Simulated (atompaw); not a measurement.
## Plane-wave convergence, PAW (atompaw) potential for Mo (Z = 42)

```
Element                 : molybdenum
Generator               : atompaw 4.2.0.5
Type                    : PAW
Functional              : PBE
Relativity              : scalar-relativistic
Frozen core             : [Kr]
Valence charge          : 6
Reference configuration : 4d5 5s1 5p0
Partial waves           : 5s (bound): rc 3.00 bohr; 5s channel at 1.1 Ry: rc 2.80 bohr; 5p (bound, empty): rc 3.00 bohr; 5p channel at 1.86 Ry: rc 3.00 bohr; 4d (bound): rc 2.25 bohr; 4d channel at 1 Ry: rc 2.25 bohr
Local potential         : bessel scheme, radius 2.95 bohr
Core correction         : smooth core density matched at 2.90 bohr
Augmentation charge     : besselshape compensation charge, radius 2.25 bohr; PAW radius 3.00 bohr; waves and projectors: custom rrkj gramschmidtortho
```

The pseudo-atom Hamiltonian at the reference potential is diagonalised in spherical Bessel functions j_l(qr) that vanish at 20 bohr, with q² up to the cutoff. All-electron valence levels (Ry): 5s -0.3004, 5p -0.0767, 4d -0.2758.

Question: How do the lowest levels (Ry) of each channel move with the cutoff, and are there ghosts?

Answer:

| cutoff (Ry) | s #1 | s #2 | p #1 | p #2 | d #1 | d #2 | f #1 | f #2 | Σ f·Δε (mRy) |
| --- | --- | --- | --- | --- | --- | --- | --- | --- | --- |
| 8 | -0.3004 | 0.0061 | -0.0766 | 0.0504 | -0.1589 | 0.0575 | 0.1049 | 0.2241 | 584.6 |
| 10 | -0.3004 | 0.0061 | -0.0766 | 0.0504 | -0.2145 | 0.0559 | 0.1049 | 0.2241 | 306.7 |
| 15 | -0.3004 | 0.0061 | -0.0766 | 0.0503 | -0.2656 | 0.0546 | 0.1049 | 0.2241 | 51.3 |
| 18 | -0.3004 | 0.0061 | -0.0766 | 0.0503 | -0.2745 | 0.0544 | 0.1049 | 0.2241 | 6.6 |
| 25 | -0.3004 | 0.0061 | -0.0766 | 0.0503 | -0.2755 | 0.0543 | 0.1049 | 0.2241 | 1.8 |
| 30 | -0.3004 | 0.0061 | -0.0766 | 0.0503 | -0.2756 | 0.0543 | 0.1049 | 0.2241 | 1.0 |
| 40 | -0.3004 | 0.0061 | -0.0766 | 0.0503 | -0.2758 | 0.0543 | 0.1049 | 0.2241 | 0.2 |
| 45 | -0.3004 | 0.0061 | -0.0766 | 0.0503 | -0.2758 | 0.0543 | 0.1049 | 0.2241 | 0.2 |
| 400 | -0.3004 | 0.0061 | -0.0766 | 0.0503 | -0.2758 | 0.0543 | 0.1049 | 0.2241 | 0.0 |

Result: no extra level below or beside the all-electron valence levels (s, p, d, f tested); 10 mRy is reached at 18 Ry and 1 mRy at 35 Ry.

Timing: the atompaw run behind this took 9.3 s (wall time) on one thread (processor not recorded).
